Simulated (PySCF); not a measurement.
Identify the unknown among the candidates.

All candidates are C4H12Ge.

| technique | computed result |
| --- | --- |
| Rotational structure | rotational constants A, B, C: 10.752, 0.980, 0.947 GHz [PBE0-D3(BJ)/def2-SVP] |
| 13C NMR | chemical shifts (computed TMS as zero) by class: 32.6 (1 C), 29.6 (1 C), 14.2 (1 C), 11.7 (1 C) ppm [GIAO B3LYP/pcSseg-1 (pcSseg-2 on Ge)] |
| Couplings | largest of the computed one-bond spin–spin couplings (means over like bonds): 13C–1H +122.1 (×2), 13C–1H +119.9 (×3), 13C–1H +119.4 (×2), 13C–1H +119.1 (×2), 13C–13C +31.2, 13C–13C +29.3, 13C–13C +29.2 Hz [PBE/pcJ-1 (pcSseg-1 on Ge), spin–dipole term left out] |
| UV, first state | lowest singlet excitation: 7.75 eV (160 nm, f = 0.005) [TDDFT CAM-B3LYP/def2-SVPD] |
| Triplet | lowest triplet excitation (Tamm–Dancoff): 7.43 eV [TDA CAM-B3LYP/def2-SVPD] |
| Polarisability | 83.1 au [CAM-B3LYP/def2-SVPD] |
| UV, strongest line | among the 15 lowest singlet transitions: S2 at 8.41 eV (147 nm, f = 0.313) [TDDFT CAM-B3LYP/def2-SVPD] |
| Dipole | 0.85 D [CAM-B3LYP/def2-SVPD] |
| XPS | C1s 290.1, C1s 290.5, C1s 290.5, C1s 290.5 eV [ΔSCF SCAN, pcX-2 on the ionised atom, pcseg-1 elsewhere, spin-free X2C] |

Gas-phase values; electronic properties from PySCF, density fitting. Levels stand in brackets. The structure is a single PBE0-D3(BJ)/def2-SVP conformer in the gas phase; no vibrational or solvent corrections. Relativistic effects, spin–orbit coupling among them, are left out (core-ionisation runs apart) although an element past zinc is present. NMR values are class means; diastereotopic atoms form classes of their own.

Problem. Which candidate is it?
A. `C[CH2][GeH]([CH3])[CH3]`
B. `[H][Ge]([H])([H])[CH2]CCC`
C. `[H][Ge]([H])([H])[C](C)(C)C`
D. `[H][Ge]([H])([CH2]C)[CH2]C`

Solution. B. It is `[H][Ge]([H])([H])[CH2]CCC`. 4 carbons fall into 4 classes; from least to most shielded: carbon bonded to 2 C and 2 H (32.6 ppm), carbon bonded to 2 C and 2 H (29.6 ppm), carbon bonded to C and 3 H (14.2 ppm), carbon bonded to C, Ge and 2 H (11.7 ppm). The couplings run between: +122.1 Hz, carbon bonded to C, Ge and 2 H and its hydrogen (with 1 like pair); +119.9 Hz, carbon bonded to C and 3 H and its hydrogen (with 2 like pairs); +119.4 Hz, carbon bonded to 2 C and 2 H and its hydrogen (with 1 like pair); +119.1 Hz, carbon bonded to 2 C and 2 H and its hydrogen (with 1 like pair); +31.2 Hz, carbon bonded to 2 C and 2 H and carbon bonded to C and 3 H; +29.3 Hz, carbon bonded to C, Ge and 2 H and carbon bonded to 2 C and 2 H; +29.2 Hz, carbon bonded to 2 C and 2 H and carbon bonded to 2 C and 2 H. The core levels belong to: C1s 290.1 eV, carbon bonded to C, Ge and 2 H; C1s 290.5 eV, carbon bonded to 2 C and 2 H; C1s 290.5 eV, carbon bonded to 2 C and 2 H; C1s 290.5 eV, carbon bonded to C and 3 H. No core level of Ge was computed. The optimised geometry has point group C1 and is an asymmetric top. NMR values of atoms bound to Ge lack the spin–orbit term that these neighbours bring.

The others, at the same levels:
- `C[CH2][GeH]([CH3])[CH3]` fails: its computed core binding energies are C1s 289.9, C1s 289.9 (×2), C1s 290.5 eV, lowest singlet excitation is 7.49 eV (166 nm, f = 0.021) (against 7.75 eV) and static isotropic polarisability is 81.1 au (against 83.1 au).
- `[H][Ge]([H])([H])[C](C)(C)C` fails: it has 2 carbon classes against 4; its computed 13C shifts are 30.8 (3 C), 24.9 (1 C) ppm, core binding energies are C1s 290.3, C1s 290.5 (×3) eV and lowest singlet excitation is 7.23 eV (172 nm, f = 0.028) (against 7.75 eV).
- `[H][Ge]([H])([CH2]C)[CH2]C` fails: it has 2 carbon classes against 4; its computed 13C shifts are 13.3 (2 C), 9.7 (2 C) ppm, core binding energies are C1s 290.1 (×2), C1s 290.6 (×2) eV and lowest singlet excitation is 7.43 eV (167 nm, f = 0.005) (against 7.75 eV).

Each candidate is one conformer, not necessarily the lowest. The conformers computed, where there is a choice (atom-mapped SMILES and torsion angles):
- `[CH3:1][CH2:2][GeH:3]([CH3:4])[CH3:5]`: C1–C2–Ge3–C4 63°

Time and hardware: 13 timed runs behind this (inputs of 17 atoms) needed 22 s to 3.4 min of wall time each (median 68 s), on one thread of AMD EPYC or Arm Neoverse V2 (where recorded). Among them: B3LYP/pcSseg-1 Ge:pcSseg-2 NMR shielding (3 runs), 22 to 84 s each; TDDFT CAM-B3LYP/def2-SVPD (4 runs), 62 s to 3.4 min each; PBE0-D3(BJ)/def2-SVP geometry optimisation, 2.4 min; PBE/pcJ-1 Ge:pcSseg-1 indirect spin-spin coupling, 2.4 min. Each time covers all that its run computed. Some hosts were shared with other jobs, which can slow a run.
